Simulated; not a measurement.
Values are calculated unless marked as measured or tabulated.
Species: Ta6+. Configuration: [Kr] 4d10 4f14 5s2 5p5 (not the ground configuration). Code: a radial shooting solver on a logarithmic mesh with Libxc functionals. Model: scalar-relativistic Kohn-Sham, BLYP, spin-polarised, spherical densities, finite nucleus; open shells are filled with parallel spins first (spin-orbit coupling, left out, can overturn this in heavy ions); Fermi nuclear charge, rms radius 5.3507 fm.

Unscreened Slater integrals over Kohn-Sham orbitals (eV). They are taken over the spin-up orbitals.

\begin{tabular}{lr}
integral & value \\ \hline
F0(4f,4f) & 40.026 \\
F2(4f,4f) & 19.255 \\
F4(4f,4f) & 12.125 \\
F6(4f,4f) & 8.7357 \\
F0(4f,5p) & 24.237 \\
F2(4f,5p) & 8.0323 \\
G2(4f,5p) & 3.6655 \\
G4(4f,5p) & 2.9532 \\
F0(4f,5s) & 26.902 \\
G3(4f,5s) & 4.4325 \\
F0(5p,5p) & 20.025 \\
F2(5p,5p) & 10.899 \\
F0(5p,5s) & 21.239 \\
G1(5p,5s) & 14.304 \\
F0(5s,5s) & 22.794 \\
\end{tabular}

Derived for the open shells (J is the average intra-shell exchange parameter used in DFT+U). 5p: J = F2/5 = 2.180 eV.

Run time: the calculation behind this took 0.22 s of wall time on one thread (processor not recorded).
